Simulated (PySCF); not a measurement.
Order these species by their calculated properties.

All species are isolated and taken at one optimised geometry, non-relativistic unless stated. Electronic properties by PySCF.

The conformers computed, where there is a choice (atom-mapped SMILES and torsion angles):
- `[CH:1]#[C:2][SiH2:3]/[CH:4]=[CH:5]/[S:6][CH3:7]`: C2–Si3–C4–C5 107°, C4–C5–S6–C7 0°
- `[CH3:1][C:2](=[O:3])[C@@H:4]1[CH2:5][C@@H:6]1[SiH3:7]`: C1–C2–C4–C5 -129°
- `[CH3:1][Si@H:2]([OH:3])[C:4]([F:5])([F:6])[F:7]`: C1–Si2–C4–F5 -53°, H–O3–Si2–C1 -67°
- `[CH2:1]=[C:2]1[SiH2:3][C@@H:4]1[CH2:5][F:6]`: Si3–C4–C5–F6 75°
- `[CH2:1]=[C:2]1[C@@H:3]([OH:4])[C@H:5]1[SiH2:6][CH3:7]`: C3–C5–Si6–C7 -73°, H–O4–C3–C2 -60°
- `[H]/[N:6]=[CH:5]\[SiH2:4][CH:2]([CH3:1])[CH3:3]`: C1–C2–Si4–C5 -62°, C2–Si4–C5–N6 116°
- `[CH:1]1=[C:2]([CH:3]2[CH2:4][CH2:5]2)[S:6][SiH2:7]1`: C1–C2–C3–C4 -35°
- `[CH2:1]=[C:2]1[C@@H:3]([CH2:4][SiH3:5])[C@H:6]1[OH:7]`: C2–C3–C4–Si5 144°, H–O7–C6–C3 44°
- `[OH:1][CH2:2][C:3]([F:4])([F:5])[SiH2:6][F:7]`: O1–C2–C3–F4 95°, C2–C3–Si6–F7 -51°, H–O1–C2–C3 164°

The conformers of `C=C1COCC[SiH2]1` and `C[C@H]1C=CO[SiH2]C1` aren't listed.

Question: Rank by dipole moment, highest first (CAM-B3LYP/def2-SVPD at GFN2-xTB geometries).
A. `C[Si@H](O)C(F)(F)F`
B. `[C@@H]1([SiH2]C1=C)CF`
C. `[H]/N=C\[SiH2]C(C)C`
D. `C=C1[C@@H](O)[C@H]1[SiH2]C`
E. `C#C[SiH2]/C=C/SC`
F. `CC(=O)[C@@H]1C[C@@H]1[SiH3]`

Answer: F (3.85 D), A (2.77 D), C (2.40 D), B (1.83 D), E (1.35 D), D (1.13 D).

Question: Rank by smallest rotational constant, lowest first (GFN2-xTB).
A. `C=C1[C@@H](C[SiH3])[C@H]1O`
B. `C=C1[SiH2][C@@H]1CF`
C. `C=C1[C@@H](O)[C@H]1[SiH2]C`
D. `C1=C(C2CC2)S[SiH2]1`
E. `C[Si@H](O)C(F)(F)F`
F. `[H]/N=C\[SiH2]C(C)C`

Answer: D (0.976 GHz), A (1.080 GHz), C (1.213 GHz), F (1.306 GHz), E (1.390 GHz), B (1.472 GHz).

Question: Rank by HOMO–LUMO gap, highest first (CAM-B3LYP/def2-SVPD at GFN2-xTB geometries).
A. `C[C@H]1C=CO[SiH2]C1`
B. `C=C1[C@@H](C[SiH3])[C@H]1O`
C. `C=C1COCC[SiH2]1`
D. `CC(=O)[C@@H]1C[C@@H]1[SiH3]`
E. `C([Si@H](C)O)(F)(F)F`

Answer: E (10.96 eV), C (9.58 eV), D (9.33 eV), B (9.18 eV), A (9.07 eV).

Q: By how much do the two ends of that ranking differ?

A: By 1.89 eV, between `C[Si@H](O)C(F)(F)F` and `C[C@H]1C=CO[SiH2]C1`.

Question: Rank by electronic spatial extent ⟨r²⟩ about the centre of nuclear charge, highest first (CAM-B3LYP/def2-SVPD at GFN2-xTB geometries).
A. `C#C[SiH2]/C=C/SC`
B. `[SiH2](C(C)C)/C=N\[H]`
C. `C=C1[SiH2][C@@H]1CF`
D. `O[Si@H](C(F)(F)F)C`
E. `O[C@@H]1[C@H](C[SiH3])C1=C`
F. `C1(=C)[C@@H](O)[C@H]1[SiH2]C`
G. `OCC(F)(F)[SiH2]F`

Answer: A (1761 bohr²), E (1136 bohr²), F (1060 bohr²), B (970 bohr²), D (901 bohr²), G (848 bohr²), C (804 bohr²).

Q: Give the two extremes of that set in Å².

A: `C=C1[SiH2][C@@H]1CF`: 225 Å²; `C#C[SiH2]/C=C/SC`: 493 Å².

Question: Rank by lowest triplet excitation (Tamm–Dancoff), highest first (TDA CAM-B3LYP/def2-SVPD at GFN2-xTB geometries).
A. `C=C1[SiH2][C@@H]1CF`
B. `C#C[SiH2]/C=C/SC`
C. `[H]/N=C\[SiH2]C(C)C`
D. `C1[C@H](C)C[SiH2]OC=1`
E. `OCC(F)(F)[SiH2]F`
F. `C[Si@H](O)C(F)(F)F`

Answer: F (7.30 eV), E (6.81 eV), D (4.27 eV), A (4.15 eV), B (3.81 eV), C (3.45 eV).

Q: Give the two extremes of that set in kJ/mol.

A: `[H]/N=C\[SiH2]C(C)C`: 333 kJ/mol; `C[Si@H](O)C(F)(F)F`: 705 kJ/mol.

Question: Rank by lowest singlet excitation, highest first (TDDFT CAM-B3LYP/def2-SVPD at GFN2-xTB geometries).
A. `C=C1[C@@H](C[SiH3])[C@H]1O`
B. `C[Si@H](O)C(F)(F)F`
C. `[H]/N=C\[SiH2]C(C)C`
D. `C=C1[SiH2][C@@H]1CF`
E. `CC([C@@H]1C[C@@H]1[SiH3])=O`
F. `C[C@H]1C=CO[SiH2]C1`
G. `OCC(F)(F)[SiH2]F`

Answer: B (7.67 eV), G (7.29 eV), F (6.15 eV), A (5.65 eV), D (5.20 eV), E (4.74 eV), C (4.27 eV).

Cost: 11 timed runs behind this (inputs of 12 to 17 atoms) needed 30 s to 1.8 min of wall time each (median 80 s), on one thread of various Arm Neoverse and Intel Xeon processors. The hosts were shared, so the times are rough.
